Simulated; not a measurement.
Reactions of `CC(C)(C)C`.

Computed with an electronic-structure code on PBE0-D4/def2-TZVP structures; ΔE is electronic, products minus reactants. CBS: MP2 limit from def2 TZ/QZ plus the TZ coupled-cluster correction, frozen cores. This one scheme is used for every species, atoms too. DFT in def2-TZVPP. No spin–orbit coupling; open shells (•) take unrestricted orbitals. Spin–orbit coupling would lower the free atoms: a little for C. Elements past krypton have def2 core potentials. Bonds to Ga, Te are less sure, by a few kJ/mol each and by 10 to 20 or more in all where they break to atoms, as the def2 sets lack core-valence functions. Scalar relativity is left out up to krypton. Each species was taken in one conformer, which may not be the lowest.

| reaction | HF/CBS(def2) (kJ/mol) | ωB97X-V (kJ/mol) | CCSD(T)/CBS(def2) (kJ/mol) |
| --- | --- | --- | --- |
| `CC(C)(C)C` + HCl → `CC(C)(C)Cl` + CH₄ | -5 | -3 | -1 |
| `CC(C)(C)C` → CH₄ + `C=C(C)C` | 55 | 98 | 90 |
| `CC(C)(C)C` + `Cl[Si](Cl)(Cl)[TeH]` → `CC(C)(C)[Te][Si](Cl)(Cl)Cl` + CH₄ | 16 | -9 | -23 |
| `CC(C)(C)C` + `CO[SiH](S)Cl` → `CO[SiH](Cl)SC` + `CC(C)C` | 12 | 18 | 20 |
| `CC(C)(C)C` + `O[Si]Cl` → `CC(C)(C)O[Si]Cl` + CH₄ | 18 | 15 | 20 |
| `CC(C)(C)C` → 5 C• + 12 H• | 5120 | 6696 | 6693 |
| `CC(C)(C)C` + CH₃SH → `CSC(C)(C)C` + CH₄ | 10 | -6 | -8 |
| `CC(C)(C)C` + `CNC=O` → `CN(C)C=O` + `CC(C)C` | 20 | 24 | 28 |
| `CC(C)(C)C` + `[NH2][GaH2]` → `C[NH][GaH2]` + `CC(C)C` | 38 | 47 | 51 |
| `CC(C)(C)C` → `C[C](C)C`• + `[CH3]`• | 249 | 389 | 394 |

Largest T1 diagnostic: 0.015, for `CNC=O`.

Wall times of runs on species here (2 to 18 atoms): PBE0-D4/def2-TZVPP single point (20 runs), 0.2 to 15 s each on 2 to 6 threads, plus one NVIDIA H100 GPU for 5 of the runs; PBE0-D4/def2-TZVP vibrational analysis (16 runs), 1.5 s to 2.6 min each on 2 to 4 threads, plus one NVIDIA H100 GPU for 2 of the runs. They ran on various AMD EPYC, Arm Neoverse and Intel Xeon processors (where recorded). Some hosts and some GPUs were shared, and the program was a development build.
